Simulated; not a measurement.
A set of 12 reactions (hydrogenolysis), with CCSD(T)/CBS values in kJ/mol:

| reaction | ΔE |
| --- | --- |
| `O=C(O)c1ccccc1` + H₂ → `O=Cc1ccccc1` + H₂O | 1.2 |
| `BN(B)[SiH2]C` + H₂ → `C[SiH3]` + `BNB` | 14.5 |
| `C[O][Ga]([OH])[F]` + H₂ → `C[O][GaH][OH]` + H–F | 49.7 |
| `CCCOCF` + H₂ → `CCCOC` + H–F | -67.8 |
| `N=C=[CH][GaH][SiH3]` + H₂ → `N=C=[CH][GaH2]` + SiH₄ | 2.9 |
| `CO[SiH2]Br` + H₂ → `[SiH3]Br` + CH₃OH | 86.4 |
| `FC(F)=C(F)Br` + H₂ → `F/C=C(\F)Br` + H–F | -109.8 |
| `N=C=[CH][GaH][SiH3]` + H₂ → `C=C=N` + `[SiH3][GaH2]` | 31.2 |
| `C[C@@H](F)[C@@H](C)F` + H₂ → `CCC(C)F` + H–F | -94.7 |
| `C[C@@H](F)[C@@H](C)F` + H₂ → `CC(F)CF` + CH₄ | -48.5 |
| `CCCOCF` + H₂ → `COCF` + `CC` | -46.0 |
| `ClC(Cl)[CH2][GaH2]` + H₂ → `CC(Cl)Cl` + `[GaH3]` | -19.2 |

Isolated molecules relaxed with PBE0-D4/def2-TZVP; ΔE leaves out vibrations. CCSD(T)/CBS is the MP2 limit (def2-TZVPP, def2-QZVPP) plus CCSD(T) − MP2 in def2-TZVPP, frozen cores. This one scheme is used for every species. DFT in def2-TZVPP. For Br, Ga outer-core shells are correlated without core-valence functions, which leaves a few kJ/mol of doubt a bond. Scalar relativity is left out up to krypton. One conformer a species, not always the lowest. Close contacts that the SMILES don't draw, and that count in the energies: Ga···Cl 2.80 Å in `ClC(Cl)[CH2][GaH2]`.

Question: Give the mean, mean absolute and largest difference (level minus CCSD(T)/CBS, kJ/mol) for: ωB97X-V, ωB97M-V, B2PLYP, r2SCAN, MP2/def2-TZVPP, SCS-MP2/def2-TZVPP, CCSD/def2-TZVPP, CCSD(T)/def2-TZVPP, HF/def2-QZVPP, MP2/def2-QZVPP, SCS-MP2/def2-QZVPP, HF/CBS(def2), MP2/CBS(def2), CCSD/CBS(def2). (An estimate is asked.)

Answer: the program gave:
```csv
level,mean,mean absolute,largest
ωB97X-V,1.9,9.3,18.5
ωB97M-V,1.7,7.1,16.3
B2PLYP,-2.5,8.3,-15.0
r2SCAN,5.3,8.4,22.8
MP2/def2-TZVPP,3.2,4.4,10.5
SCS-MP2/def2-TZVPP,-0.4,3.8,11.6
CCSD/def2-TZVPP,-4.3,5.6,-12.4
CCSD(T)/def2-TZVPP,0.2,3.6,5.9
HF/def2-QZVPP,-16.2,19.3,-51.1
MP2/def2-QZVPP,3.0,5.0,12.3
SCS-MP2/def2-QZVPP,-0.8,2.9,9.1
HF/CBS(def2),-16.2,19.3,-51.3
MP2/CBS(def2),3.0,5.7,14.1
CCSD/CBS(def2),-4.5,4.5,-8.4
```

The largest T1 diagnostic in the set is 0.015, for `N=C=[CH][GaH2]` (customary mark 0.02).

CCSD(T)/CBS is a level of theory with its own doubt, and the functionals carry their triple-zeta basis error, so these figures describe this set and don't rank the functionals.

Wall-clock times of runs on species here (2 to 15 atoms): PBE0-D4/def2-TZVPP single point (31 runs), 0.05 to 17 s each on 2 to 4 threads, plus one NVIDIA H100 GPU for 2 of the runs; wB97M-V/def2-TZVPP single point (31 runs), 0.15 to 21 s each on 2 to 4 threads, plus one NVIDIA H100 GPU for 2 of the runs; PBE0-D4/def2-TZVP relaxation (31 runs), 0.15 to 58 s each on 2 to 4 threads, plus one NVIDIA H100 GPU for 3 of the runs; PBE0-D4/def2-TZVP vibrational analysis (29 runs), 0.15 s to 4.3 min each on 2 to 4 threads, plus one NVIDIA H100 GPU for 2 of the runs. They ran on various AMD EPYC, Arm Neoverse and Intel Xeon processors (where recorded). Some hosts and some GPUs were shared with other jobs. The program was a development build.
